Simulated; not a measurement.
Reactions of CH$_{4}$Cl$_{2}$O$_{2}$Si, SMILES `CO[Si](O)(Cl)Cl`.

Program: an electronic-structure code. Geometries: PBE0-D4/def2-TZVP. ΔE: electronic, gas phase. CCSD(T)/CBS is the MP2 limit (def2-TZVPP, def2-QZVPP) plus CCSD(T) − MP2 in def2-TZVPP, frozen cores. This one scheme is used for every species, atoms too. DFT in def2-TZVPP. Open shells (•) are unrestricted, without spin–orbit coupling. Spin–orbit coupling would lower the free atoms: a little for C, Cl, O, Si. Bonds to Ge, Ti, Zn are less sure, by a few kJ/mol each and by 10 to 20 or more in all where they break to atoms, as the def2 sets lack core-valence functions. Scalar relativity is left out up to krypton. Each species was taken in one conformer, which may not be the lowest.

```
                                                                                      reaction  CCSD(T)/CBS(def2) (eV)
             `CO[Si](O)(Cl)Cl` + `O[SiH](Cl)[GeH3]` → `O[SiH](Cl)[Si](O)(Cl)Cl` + `C[O][GeH3]`                       ?
                             `CO[Si](O)(Cl)Cl` + `C=CC(F)Cl` → `C=C[Si](O)(Cl)OC` + `FC(Cl)Cl`                    1.44
                                            `CO[Si](O)(Cl)Cl` → `[CH3]`• + `[O][Si](O)(Cl)Cl`•                    4.56
                                                `CO[Si](O)(Cl)Cl` + H₂ → `CO[SiH](Cl)Cl` + H₂O                       ?
                                            `CO[Si](O)(Cl)Cl` → C• + 2 Cl• + 4 H• + 2 O• + Si•                       ?
                                                 `CO[Si](O)(Cl)Cl` + H₂ → `CO[SiH](O)Cl` + HCl                    0.84
               `CO[Si](O)(Cl)Cl` + `O[SiH2][CH2][ZnH]` → `O[SiH2]C[Si](O)(Cl)Cl` + `C[O][ZnH]`                    0.53
                         `CO[Si](O)(Cl)Cl` + `CC(C)C(C)Cl` → `CO[Si](Cl)(Cl)Cl` + `CC(C)C(C)O`                    0.43
                                `CO[Si](O)(Cl)Cl` + `C[SiH2]P` → `CO[SiH](O)Cl` + `P[SiH2]CCl`                    1.81
`CO[Si](O)(Cl)Cl` + `[OH][Ti]([SH])([Cl])[Cl]` → `C[O][Ti]([SH])([Cl])[Cl]` + `O[Si](O)(Cl)Cl`                   -0.23
```

**Question.** Fill in the missing values. (Best estimate.)

**Answer.** The program gave: `CO[Si](O)(Cl)Cl` + `O[SiH](Cl)[GeH3]` → `O[SiH](Cl)[Si](O)(Cl)Cl` + `C[O][GeH3]`: +1.19 eV; `CO[Si](O)(Cl)Cl` + H₂ → `CO[SiH](Cl)Cl` + H₂O: +0.90 eV; `CO[Si](O)(Cl)Cl` → C• + 2 Cl• + 4 H• + 2 O• + Si•: +40.28 eV.

Largest T1 diagnostic: 0.026, for `[OH][Ti]([SH])([Cl])[Cl]`, so its coupled-cluster energy is less sure.

Wall times of runs on species here (2 to 18 atoms): CCSD(T)/def2-QZVPP single point (4 runs), 0.15 to 8.5 s each on 2 threads; MP2/def2-QZVPP single point (19 runs), 2.8 s to 3.5 min each on 2 to 4 threads, plus one NVIDIA H100 GPU for 8 of the runs; CCSD(T)/def2-TZVPP single point (23 runs), 0.1 s to 7 min each on 2 to 4 threads, plus one NVIDIA H100 GPU for 8 of the runs; PBE0-D4/def2-TZVP vibrational analysis (15 runs), 0.15 s to 3.6 min each on 2 to 4 threads. They ran on various AMD EPYC and Arm Neoverse processors (where recorded). Some hosts and some GPUs were shared with other jobs. The program was a development build.
